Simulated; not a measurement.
Reactions of `CC1=CC(C(F)(F)F)=[O+][Ti-]([F])([F])([Cl])[O]1`.

Gas-phase electronic energies from the program, PBE0-D4/def2-TZVP geometries. CBS: MP2 limit from def2 TZ/QZ plus the TZ coupled-cluster correction, frozen cores. This one scheme is used for every species. DFT in def2-TZVPP. Elements past krypton have def2 core potentials. For Ge, I, Se, Ti outer-core shells are correlated without core-valence functions, which leaves a few kJ/mol of doubt a bond. Scalar relativity is left out up to krypton. Each species was taken in one conformer, which may not be the lowest.

```
                                                                                                                                                     reaction  B2PLYP (kJ/mol)  r2SCAN-D4 (kJ/mol)  ωB97X-V (kJ/mol)  CCSD(T)/CBS(def2) (kJ/mol)
                                              `CC1=CC(C(F)(F)F)=[O+][Ti-]([F])([F])([Cl])[O]1` + H₂O → `CC1=CC(C(F)(F)F)=[O+][Ti-]([OH])([F])([F])[O]1` + HCl               21                  24                16                          23
    `CC1=CC(C(F)(F)F)=[O+][Ti-]([F])([F])([Cl])[O]1` + `[F][Ti]([F])([F])[SeH]` → `[F][Ti]([F])([Cl])[SeH]` + `CC1=CC(C(F)(F)F)=[O+][Ti-]([F])([F])([F])[O]1`               -8                  -4                -4                          -8
        `CC1=CC(C(F)(F)F)=[O+][Ti-]([F])([F])([Cl])[O]1` + `[F][Ti]([F])([F])[I]` → `[F][Ti]([F])([Cl])[I]` + `CC1=CC(C(F)(F)F)=[O+][Ti-]([F])([F])([F])[O]1`               -6                  -2                -2                          -7
                                             `CC1=CC(C(F)(F)F)=[O+][Ti-]([F])([F])([Cl])[O]1` + H₂O → `CC1=CC(C(F)(F)F)=[O+][Ti-]([OH])([F])([Cl])[O]1` + H–F               42                  47                45                          36
        `CC1=CC(C(F)(F)F)=[O+][Ti-]([F])([F])([Cl])[O]1` + `F[Si]N([SiH3])[SiH3]` → `CC1=CC(C(F)(F)F)=[O+][Ti-]([F])([F])([F])[O]1` + `[SiH3]N([SiH3])[Si]Cl`               20                  14                11                          20
`CC1=CC(C(F)(F)F)=[O+][Ti-]([F])([F])([Cl])[O]1` + `C[S][Ti]([OH])([Cl])[Cl]` → `C[S][Ti]([F])([F])[Cl]` + `CC1=CC(C(F)(F)F)=[O+][Ti-]([OH])([Cl])([Cl])[O]1`               17                  13                16                          17
                                               `CC1=CC(C(F)(F)F)=[O+][Ti-]([F])([F])([Cl])[O]1` + H–F → `CC1=CC(C(F)(F)F)=[O+][Ti-]([F])([F])([F])[O]1` + HCl              -24                 -25               -33                         -16
                                  `CC1=CC(C(F)(F)F)=[O+][Ti-]([F])([F])([Cl])[O]1` + `CB(C)Cl` → `CC1=CC(C(F)(F)F)=[O+][Ti-]([F])([Cl])([Cl])[O]1` + `CB(C)F`              -26                 -20               -13                         -23
                  `CC1=CC(C(F)(F)F)=[O+][Ti-]([F])([F])([Cl])[O]1` + `[BH2][GeH2][OH]` → `CC1=CC(C(F)(F)F)=[O+][Ti-]([OH])([F])([Cl])[O]1` + `[BH2][GeH2][F]`                4                   8                 6                           3
      `CC1=CC(C(F)(F)F)=[O+][Ti-]([F])([F])([Cl])[O]1` + `[F][Ti]([F])([F])[SH]` → `[F][Ti]([F])([SH])[Cl]` + `CC1=CC(C(F)(F)F)=[O+][Ti-]([F])([F])([F])[O]1`               -7                  -4                -4                          -7
```

Largest T1 diagnostic: 0.025, for `C[S][Ti]([OH])([Cl])[Cl]`, so its coupled-cluster energy is less sure.

Wall-clock times of runs on species here (2 to 19 atoms): PBE0-D4/def2-TZVPP single point (23 runs), 0.15 to 17 s each on 2 to 11 threads, plus one NVIDIA H100 GPU for 8 of the runs; r2SCAN-D4/def2-TZVPP single point (23 runs), 0.45 to 16 s each on 2 to 11 threads, plus one NVIDIA H100 GPU for 8 of the runs; wB97X-V/def2-TZVPP single point (23 runs), 0.4 to 20 s each on 2 to 11 threads, plus one NVIDIA H100 GPU for 8 of the runs; PBE0-D4/def2-TZVP relaxation (23 runs), 0.65 to 80 s each on 2 to 11 threads, plus one NVIDIA H100 GPU for 8 of the runs; PBE0-D4/def2-TZVP vibrational analysis (16 runs), 0.8 s to 2.8 min each on 2 to 4 threads, plus one NVIDIA H100 GPU for one of the runs; CCSD(T)/def2-TZVPP single point (23 runs), 0.25 s to 5.1 min each on 2 to 11 threads, plus one NVIDIA H100 GPU for 8 of the runs. They ran on various AMD EPYC, Arm Neoverse and Intel Xeon processors (where recorded). Some hosts and some GPUs were shared, and the program was a development build.
